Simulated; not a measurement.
Input (wB97M-V/def2-TZVPD):

Input:
```yaml
crystal:
  periodic: [false, false, false]
  atoms:
    - {symbol: Mo, position_ang: [0.03588077, 0.00549569, -0.01569460]}
    - {symbol: H, position_ang: [0.59486821, 1.34707647, -0.91156705]}
    - {symbol: H, position_ang: [-1.08243963, 0.38152883, 1.14278402]}
    - {symbol: H, position_ang: [0.70194908, -0.19917407, 1.51545109]}
    - {symbol: H, position_ang: [-1.57088985, -0.32611548, -0.22169543]}
    - {symbol: H, position_ang: [-0.15048024, -1.43413462, -0.86579930]}
basis:
  gaussian:
    orbitals: def2-TZVPD
hamiltonian:
  xc: {name: wB97M-V}
magnetization: {spin_polarized: true, initial_magnetization: 1}
output: {forces: true}
```

Output:

```
Functional definition: wB97M-V
integrals: 0.04 GiB planned
590 factors; their error is unknown
integrals: 0.07 GiB planned
260 factors; integrals over basis functions are off by at most 6.8e-6 eV
mean field: 0.47 GiB planned
mean field evaluation 1: about -1929.9312 eV, gradient 1.1e1 eV
mean field evaluation 2: about -1930.1733 eV, gradient 1.0e1 eV
mean field evaluation 4: about -1930.6096 eV, gradient 1.1e0 eV
mean field evaluation 8: about -1930.6245 eV, gradient 6.6e-2 eV
mean field evaluation 16: about -1930.6641 eV, gradient 3.1e-3 eV
mean field -1930.66412917 eV, -70.9505980957 hartree, gradient 5.3e-5 eV, S^2 0.759325; 0 other end points of the search recorded, 0 dependent functions left out
the calculation of the forces begins
reference -1930.66419446 eV, -70.9506004952 hartree; 10, 9 occupied and 75, 76 virtual orbitals, 590 factors
Total energy: -1930.66419446 eV, -70.9506004952 hartree
Atom 0 at     0.035881     0.005496    -0.015695 Å, force    -0.064605    -0.049801     0.048955 eV/Å
Atom 1 at     0.594868     1.347076    -0.911567 Å, force    -0.052096    -0.070332     0.055125 eV/Å
Atom 2 at    -1.082440     0.381529     1.142784 Å, force     0.062639    -0.064990    -0.147645 eV/Å
Atom 3 at     0.701949    -0.199174     1.515451 Å, force    -0.073192     0.025233    -0.096876 eV/Å
Atom 4 at    -1.570890    -0.326115    -0.221695 Å, force     0.144081     0.052999     0.079863 eV/Å
Atom 5 at    -0.150480    -1.434135    -0.865799 Å, force    -0.016827     0.106892     0.060579 eV/Å
Dipole moment:     0.227853     0.032837    -0.098596 e Å
```

The spin state was set by rule; other spins were not relaxed.
